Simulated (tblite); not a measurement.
Species: C5H7O2S (doublet state).
SMILES with atom numbers: `[CH2:1]=[CH:2][CH:3][S:4](=[O:5])(=[O:6])[CH:7]=[CH2:8]` (hydrogens: H9, H10 on C1; H11 on C2; H12 on C3; H13 on C7; H14, H15 on C8)

The geometry is computed with GFN2-xTB (gas phase). This method treats the open shell by occupation alone, without spin polarisation.

Give the optimised bond lengths and angles.

```csv
bond,length (bohr)
C1=C2,2.585
C2–C3,2.597
C3–S4,3.345
"S4=O5, S4=O6",2.719
S4–C7,3.405
C7=C8,2.482
C1–H9,2.034
C1–H10,2.031
C2–H11,2.046
C3–H12,2.030
C7–H13,2.032
C8–H14,2.038
C8–H15,2.038
```

Bonds in one row agree within 0.02 bohr and their mean is given. A selection of angles:
```csv
angle,degrees
C1–C2–C3,125.2
C2–C3–S4,119.8
C3–S4–O5,109.0
C3–S4–C7,101.8
O5–S4–O6,118.9
O5–S4–C7,108.3
S4–C7–C8,119.5
```

Dihedral angles: C1–C2–C3–S4 -179° (antiperiplanar); C2–C3–S4–O5 -12° (synperiplanar); C3–S4–C7–C8 109° (anticlinal). The mirror-image conformer, all signs reversed, is as good.

C3 (carbon bonded to C, S and H) is planar (angles 124.5°, 119.8° and 115.7°, sum 360.0°, 0.01 Å off the plane of its three neighbours). The 3 C–C bonds span 1.314 Å (C7=C8, drawn double) to 1.374 Å (C2–C3, drawn single in one of several resonance forms), a spread of 0.060 Å. The 2 C–S bonds span 1.770 Å (C3–S4, drawn single in one of several resonance forms) to 1.802 Å (S4–C7, drawn single), a spread of 0.032 Å. C2 (carbon bonded to 2 C and H) is planar (angles 125.2°, 119.6° and 115.2°, sum 360.0°, 0.01 Å off the plane of its three neighbours). C1 (carbon bonded to C and 2 H) is planar (angles 121.3°, 121.1° and 117.6°, sum 360.0°, 0.00 Å off the plane of its three neighbours). C7 (carbon bonded to C, S and H) is planar (angles 126.3°, 119.5° and 114.2°, sum 360.0°, 0.00 Å off the plane of its three neighbours). Of the pairs four or more bonds apart, O5···H11 is among the closest relative to their van der Waals radii: 2.43 Å, 89 % of the sum of Bondi's values.

Point group: C1 (no symmetry element, even within 0.4 Å). Its GFN2-xTB frequencies are all real (lowest 41 cm⁻¹).

Hardware: Arm Neoverse V1, one thread, no GPU, shared host. Cost: 0.72 s. This is the geometry optimisation.
